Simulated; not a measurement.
Reactions of CH$_{6}$BrNOSi, SMILES `CN[SiH](O)Br`.

Program: an electronic-structure code. Geometries: PBE0-D4/def2-TZVP. ΔE: electronic, gas phase. CCSD(T)/CBS adds triple-zeta CCSD(T) − MP2 to the extrapolated MP2 energy (def2 sets, frozen cores). This one scheme is used for every species. DFT in def2-TZVPP. B3LYP here is the variant with VWN-RPA as its local correlation; programs differ in this. Triplets are unrestricted, without spin–orbit coupling. For Br outer-core shells are correlated without core-valence functions, which leaves a few kJ/mol of doubt a bond. Scalar relativity is left out up to krypton. One conformer a species, not always the lowest.

```tsv
reaction	CCSD(T)/CBS(def2) (kJ/mol)
`CN[SiH](O)Br` → `OCN[SiH2]Br`	?
`CN[SiH](O)Br` + H₂O → `CN[SiH](O)O` + HBr	-6
`CN[SiH](O)Br` → `CO[SiH](N)Br`	15
`CN[SiH](O)Br` + H₂ → `CN[SiH2]O` + HBr	93
`CN[SiH](O)Br` → `[CH2]` (triplet) + `N[SiH](O)Br`	394
`CN[SiH](O)Br` + `C=N` → `C=N[SiH](O)Br` + CH₃NH₂	21
`CN[SiH](O)Br` + CH₄ → `CN[SiH](C)O` + HBr	110
`CN[SiH](O)Br` → `N[SiH](Br)CO`	?
`CN[SiH](O)Br` → `NC[SiH](O)Br`	73
`CN[SiH](O)Br` → `N[SiH](O)CBr`	?
```

(1) Fill in the missing values. (Estimate.)

Largest T1 diagnostic: 0.012, for `C=N`.

## Answers

(1) The program gave: `CN[SiH](O)Br` → `OCN[SiH2]Br`: +172.8 kJ/mol; `CN[SiH](O)Br` → `N[SiH](Br)CO`: +129.6 kJ/mol; `CN[SiH](O)Br` → `N[SiH](O)CBr`: +82.7 kJ/mol.

Wall-clock times of runs on species here (2 to 14 atoms): PBE0-D4/def2-TZVPP single point (18 runs), 0.05 to 7.5 s each on 2 to 4 threads; PBE0-D4/def2-TZVP relaxation (18 runs), 0.15 to 66 s each on 2 to 4 threads, plus one NVIDIA H100 GPU for 6 of the runs. They ran on various AMD EPYC, Arm Neoverse and Intel Xeon processors (where recorded). Some hosts and some GPUs were shared with other jobs. The program was a development build.
